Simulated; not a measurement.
## Nudged elastic band run: AsH2S, charge -1

Input file:

```yaml
crystal:
  periodic: [false, false, false]
  atoms:
    - { symbol: S, position_ang: [-1.670457, 0.041764, 0.950106] }
    - { symbol: As, position_ang: [0.108961, -0.602924, -0.129401] }
    - { symbol: H, position_ang: [0.247834, 0.386363, -1.351949] }
    - { symbol: H, position_ang: [1.313652, 0.174797, 0.531254] }
total_charge: -1
basis:
  gaussian: { orbitals: def2-SVP }
hamiltonian:
  xc: b3lyp
  dispersion: d4
neb:
  order_check: false
  images: 7
  f_tol: 0.2
  max_iterations: 60
  final_atoms:
    - { symbol: S, position_ang: [-1.18440178, 0.34220685, -0.00949177] }
    - { symbol: As, position_ang: [0.59392528, -1.10172865, 0.38411297] }
    - { symbol: H, position_ang: [-0.97335567, 0.76592288, -1.29379694] }
    - { symbol: H, position_ang: [1.56382217, -0.00640108, 0.91918574] }
  initial_path:
    images:
      - { positions_ang: [[-1.670457, 0.041764, 0.950106], [0.108961, -0.602924, -0.129401], [0.247834, 0.386363, -1.351949], [1.313652, 0.174797, 0.531254]] }
      - { positions_ang: [[-1.60921599, 0.08776004, 0.80818872], [0.17585162, -0.64654595, -0.11446719], [0.0851822, 0.39562788, -1.24147952], [1.34817217, 0.16315802, 0.54776799]] }
      - { positions_ang: [[-1.54797498, 0.13375608, 0.66627144], [0.24274225, -0.69016789, -0.09953339], [-0.0774696, 0.40489277, -1.13101003], [1.38269233, 0.15151905, 0.56428198]] }
      - { positions_ang: [[-1.48673398, 0.17975212, 0.52435416], [0.30963287, -0.73378984, -0.08459958], [-0.24012139, 0.41415765, -1.02054055], [1.4172125, 0.13988007, 0.58079597]] }
      - { positions_ang: [[-1.42549297, 0.22574816, 0.38243688], [0.37652349, -0.77741179, -0.06966578], [-0.40277319, 0.42342253, -0.91007107], [1.45173267, 0.1282411, 0.59730996]] }
      - { positions_ang: [[-1.36522017, 0.25486283, 0.28445472], [0.43087394, -0.858491, 0.04377891], [-0.54541881, 0.50904762, -1.00600254], [1.47975504, 0.09458055, 0.67777891]] }
      - { positions_ang: [[-1.30494738, 0.2839775, 0.18647256], [0.48522438, -0.93957022, 0.1572236], [-0.68806443, 0.59467271, -1.10193401], [1.50777742, 0.06092001, 0.75824785]] }
      - { positions_ang: [[-1.24467458, 0.31309218, 0.08849039], [0.53957483, -1.02064944, 0.27066828], [-0.83071005, 0.68029779, -1.19786548], [1.5357998, 0.02725946, 0.8387168]] }
      - { positions_ang: [[-1.18440178, 0.34220685, -0.00949177], [0.59392528, -1.10172865, 0.38411297], [-0.97335567, 0.76592288, -1.29379694], [1.56382217, -0.00640108, 0.91918574]] }
```

Launched with:

```bash
$ dft run input.yaml --threads 1 --pin off --max-ram 2048MiB --backend cpu --events-out ev --progress --plain --runs-dir out
```

Output, in part (warnings, iteration lines, the closing report on the highest movable image, with atoms numbered from 0):

```
NEB end point (image 0): max|allowed force component| = 4.537e-3 eV/Å (the criterion of neb.relax_end_points is 4.000e-2)
NEB end point (image 8): max|allowed force component| = 8.036e-3 eV/Å (the criterion of neb.relax_end_points is 4.000e-2)
NEB iter   1: max|band force component| = 3.904e0 eV/Å  barrier→ = 1.8496 eV  barrier← = 1.5220 eV  Δτ_max = 0.1390 Å  (219 SCF iters)
NEB iter   2: max|band force component| = 7.001e-1 eV/Å  barrier→ = 1.3191 eV  barrier← = 0.9916 eV  Δτ_max = 0.0598 Å  (200 SCF iters)
NEB iter   3: max|band force component| = 3.991e-1 eV/Å  barrier→ = 1.2819 eV  barrier← = 0.9543 eV  CI = image 4  Δτ_max = 0.0776 Å  (184 SCF iters)
NEB iter   4: max|band force component| = 3.593e-1 eV/Å  barrier→ = 1.3003 eV  barrier← = 0.9728 eV  CI = image 4  Δτ_max = 0.0219 Å  (194 SCF iters)
NEB iter   5: max|band force component| = 7.955e-2 eV/Å  barrier→ = 1.2949 eV  barrier← = 0.9674 eV  CI = image 4  Δτ_max = 0.0000 Å  (350 SCF iters)
Total energy: -71699.75851965 eV, -2634.9175257554 hartree
Atom 0 at    -1.578829     0.301317     0.401528 Å, force    -0.038926     0.007353     0.018530 eV/Å
Atom 1 at     0.470492    -0.820849    -0.131376 Å, force     0.010002     0.005259    -0.007874 eV/Å
Atom 2 at    -0.357902     0.380451    -0.857355 Å, force     0.030077    -0.010400    -0.002838 eV/Å
Atom 3 at     1.466229     0.139082     0.587214 Å, force    -0.001153    -0.002212    -0.007818 eV/Å
Dipole moment:     0.501329    -0.270202    -0.175997 e Å
```

The forces met the threshold. The threshold of 0.2 eV/Å is loose, so the images may lie well off the minimum-energy path. Another band between the same ends (7 images) ends at a top of the same energy, where a vibrational analysis finds 1 clearly imaginary mode. The orbitals stay closed-shell, which can raise the energy where a bond breaks towards radicals; this wasn't checked here. Limits of this set-up: an anion without diffuse functions, the dipole of an ion depends on the origin.

Final band (atoms are numbered from 1 in the order of the input):

```csv
image,path coordinate (Å),energy (eV),As2–H3 (Å),S1–H3 (Å)
0,0.00,0.00,1.58,3.02
1,0.28,0.15,1.54,2.72
2,0.55,0.58,1.51,2.40
3,0.83,1.07,1.53,2.09
4,1.11,1.29,1.63,1.76
5,1.43,1.04,1.95,1.43
6,1.76,0.70,2.36,1.35
7,2.08,0.42,2.72,1.35
8,2.40,0.33,2.96,1.37
```

Run time: 68 s on 1 thread of Arm Neoverse V1, with other jobs on the host, peak memory 0.12 GiB.
